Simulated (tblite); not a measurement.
C6H13AlO.
Atom-mapped SMILES: `[CH3:1][CH2:2][O:3][Al:4]1[CH2:5][CH2:6][CH2:7][CH2:8]1` (hydrogens: H9, H10, H11 on C1; H12, H13 on C2; H14, H15 on C5; H16, H17 on C6; H18, H19 on C7; H20, H21 on C8)

Computed with GFN2-xTB (tblite), gas phase: L-BFGS steps from a force-field or distance-geometry start until the largest atomic force falls under 0.01 eV/Å.

Step 58: E = -670.5567 eV
```
atom  x, y, z in Å  |  force x, y, z in eV/Å
C1      3.7875    0.7247   -0.0525    0.005  -0.012  -0.011
C2      2.8759   -0.1127    0.8393   -0.010  -0.028  -0.039
O3      1.5217    0.0297    0.5063    0.028  -0.058   0.051
Al4    -0.0785   -0.0659    0.1275   -0.086   0.001   0.014
C5     -1.3345   -1.6430    0.0382    0.056  -0.023  -0.017
C6     -2.6463   -0.8802    0.2723    0.004  -0.090   0.038
C7     -2.6683    0.4442   -0.5048    0.028  -0.047   0.015
C8     -1.4895    1.3439   -0.1148   -0.006   0.045   0.010
H9      3.7025    1.7827    0.1823   -0.073  -0.004   0.000
H10     3.5211    0.5809   -1.0984    0.011  -0.036   0.044
H11     4.8189    0.4134    0.1003   -0.021   0.039  -0.025
H12     3.1333   -1.1729    0.7310    0.067   0.021   0.020
H13     3.0258    0.1727    1.8901   -0.080  -0.012  -0.079
H14    -1.3801   -2.1479   -0.9335    0.004   0.037  -0.008
H15    -1.2141   -2.4430    0.7759   -0.028   0.062   0.009
H16    -3.5141   -1.4777   -0.0192   -0.032  -0.051  -0.042
H17    -2.7536   -0.6596    1.3368    0.049   0.049   0.052
H18    -2.6024    0.2070   -1.5695   -0.013   0.023  -0.023
H19    -3.6275    0.9445   -0.3304    0.046  -0.008  -0.030
H20    -1.7110    1.8417    0.8371   -0.032   0.056  -0.035
H21    -1.3758    2.1346   -0.8596    0.082   0.036   0.057
```

Step 59: E = -670.5595 eV
```
atom  x, y, z in Å  |  force x, y, z in eV/Å
C1      3.7777    0.7282   -0.0533    0.008   0.004  -0.017
C2      2.8783   -0.1144    0.8433   -0.047  -0.022  -0.033
O3      1.5222    0.0226    0.5153    0.011  -0.080   0.033
Al4    -0.0768   -0.0717    0.1303   -0.087  -0.051   0.020
C5     -1.3400   -1.6497    0.0365    0.143   0.027  -0.027
C6     -2.6456   -0.8808    0.2719   -0.002  -0.033   0.019
C7     -2.6616    0.4441   -0.5060    0.013  -0.031   0.002
C8     -1.4821    1.3413   -0.1145    0.007   0.038   0.008
H9      3.6885    1.7865    0.1778   -0.095  -0.001  -0.001
H10     3.5048    0.5753   -1.0955    0.018  -0.017   0.014
H11     4.8114    0.4271    0.0943    0.030   0.013  -0.022
H12     3.1432   -1.1733    0.7313    0.047   0.047   0.044
H13     3.0261    0.1748    1.8928   -0.053  -0.034  -0.063
H14    -1.3833   -2.1510   -0.9374   -0.009   0.032   0.010
H15    -1.2203   -2.4489    0.7748   -0.032   0.048   0.002
H16    -3.5179   -1.4716   -0.0165   -0.052  -0.068  -0.046
H17    -2.7476   -0.6545    1.3355    0.040   0.035   0.062
H18    -2.5987    0.2125   -1.5719    0.005  -0.010  -0.025
H19    -3.6177    0.9484   -0.3329    0.008   0.000  -0.008
H20    -1.7034    1.8395    0.8362   -0.039   0.062  -0.007
H21    -1.3661    2.1324   -0.8576    0.086   0.042   0.036
```

Step 60: E = -670.5626 eV
```
atom  x, y, z in Å  |  force x, y, z in eV/Å
C1      3.7657    0.7362   -0.0559    0.003  -0.032  -0.016
C2      2.8840   -0.1160    0.8509   -0.081   0.002  -0.057
O3      1.5233    0.0041    0.5300    0.020  -0.092   0.009
Al4    -0.0750   -0.0858    0.1353   -0.060  -0.091   0.031
C5     -1.3482   -1.6611    0.0331    0.150   0.073  -0.019
C6     -2.6473   -0.8819    0.2709   -0.007   0.034  -0.010
C7     -2.6529    0.4444   -0.5073   -0.001   0.005  -0.014
C8     -1.4691    1.3368   -0.1152    0.007   0.000   0.022
H9      3.6689    1.7938    0.1750   -0.106  -0.004  -0.006
H10     3.4787    0.5757   -1.0936    0.040   0.003   0.021
H11     4.8050    0.4469    0.0792    0.008   0.010  -0.027
H12     3.1643   -1.1720    0.7400    0.022   0.075   0.056
H13     3.0300    0.1822    1.8973   -0.029  -0.051  -0.044
H14    -1.3949   -2.1567   -0.9437   -0.005   0.025   0.030
H15    -1.2355   -2.4614    0.7712   -0.026   0.044  -0.016
H16    -3.5283   -1.4630   -0.0143   -0.014  -0.057  -0.030
H17    -2.7420   -0.6478    1.3339    0.030   0.006   0.053
H18    -2.5961    0.2194   -1.5749    0.029  -0.043  -0.020
H19    -3.6042    0.9570   -0.3349   -0.020  -0.002   0.015
H20    -1.6898    1.8382    0.8336   -0.042   0.057   0.013
H21    -1.3455    2.1279   -0.8563    0.081   0.036   0.009
```

Step 61: E = -670.5657 eV
```
atom  x, y, z in Å  |  force x, y, z in eV/Å
C1      3.7573    0.7377   -0.0564   -0.025   0.011  -0.004
C2      2.8863   -0.1204    0.8528   -0.081   0.000  -0.021
O3      1.5239   -0.0109    0.5386   -0.012  -0.088  -0.031
Al4    -0.0745   -0.0881    0.1390   -0.023  -0.099   0.030
C5     -1.3467   -1.6622    0.0299    0.096   0.115  -0.010
C6     -2.6459   -0.8832    0.2699   -0.007   0.105  -0.023
C7     -2.6485    0.4436   -0.5095   -0.018   0.039  -0.028
C8     -1.4649    1.3364   -0.1147    0.001  -0.006   0.019
H9      3.6505    1.7957    0.1709   -0.112  -0.020  -0.017
H10     3.4651    0.5659   -1.0893    0.048   0.027  -0.039
H11     4.7995    0.4616    0.0750    0.040  -0.010  -0.019
H12     3.1791   -1.1724    0.7400   -0.003   0.054   0.062
H13     3.0294    0.1795    1.8977    0.000  -0.049   0.000
H14    -1.3966   -2.1581   -0.9457    0.005   0.005   0.025
H15    -1.2349   -2.4565    0.7720   -0.010  -0.016  -0.003
H16    -3.5318   -1.4612   -0.0120    0.036  -0.041  -0.011
H17    -2.7347   -0.6418    1.3332    0.019  -0.026   0.017
H18    -2.5960    0.2242   -1.5786    0.054  -0.069  -0.009
H19    -3.5977    0.9592   -0.3374   -0.043  -0.002   0.032
H20    -1.6913    1.8384    0.8319   -0.036   0.056   0.033
H21    -1.3364    2.1296   -0.8531    0.069   0.016  -0.003
```

Question: Estimate the geometry and energy of step 62. (The exact step hangs on the optimiser's Hessian estimate; all steps are aligned on step 61, rigid shifts and turns removed.)

Answer: E = -670.5685 eV, largest force 0.116 eV/Å
```
atom  x, y, z in Å  |  force x, y, z in eV/Å
C1      3.7489    0.7421   -0.0580   -0.030  -0.015  -0.001
C2      2.8894   -0.1235    0.8568   -0.051   0.007  -0.021
O3      1.5249   -0.0312    0.5482   -0.028  -0.070  -0.061
Al4    -0.0735   -0.0976    0.1425    0.016  -0.057   0.038
C5     -1.3466   -1.6651    0.0266   -0.019   0.074   0.019
C6     -2.6463   -0.8823    0.2684    0.009   0.112  -0.030
C7     -2.6443    0.4449   -0.5118   -0.022   0.058  -0.026
C8     -1.4577    1.3351   -0.1146   -0.013  -0.017   0.026
H9      3.6317    1.7989    0.1689   -0.105  -0.019  -0.023
H10     3.4488    0.5639   -1.0879    0.062   0.040  -0.039
H11     4.7964    0.4768    0.0651   -0.016  -0.003  -0.016
H12     3.1973   -1.1709    0.7472   -0.018   0.028   0.052
H13     3.0317    0.1802    1.8999    0.010  -0.034   0.026
H14    -1.4029   -2.1617   -0.9486    0.022   0.007   0.037
H15    -1.2413   -2.4597    0.7711    0.001  -0.002  -0.033
H16    -3.5376   -1.4580   -0.0103    0.108  -0.006   0.006
H17    -2.7300   -0.6366    1.3321    0.012  -0.046  -0.013
H18    -2.5951    0.2278   -1.5818    0.065  -0.074   0.007
H19    -3.5914    0.9641   -0.3377   -0.042  -0.005   0.030
H20    -1.6886    1.8404    0.8298   -0.021   0.037   0.026
H21    -1.3224    2.1296   -0.8517    0.060  -0.016  -0.003
```

The energy changes by -0.0028 eV. The first-order estimate −F·Δx gives -0.0039 eV and the mean of the old and new forces, exact on a quadratic surface, -0.0027 eV. The step makes an angle of 78° with the force vector and moves no atom by more than 0.022 Å.

What follows is the cost of the whole relaxation. On one thread, Arm Neoverse N1 (aarch64), no GPU, on a shared host, this took 1.7 s of wall time.
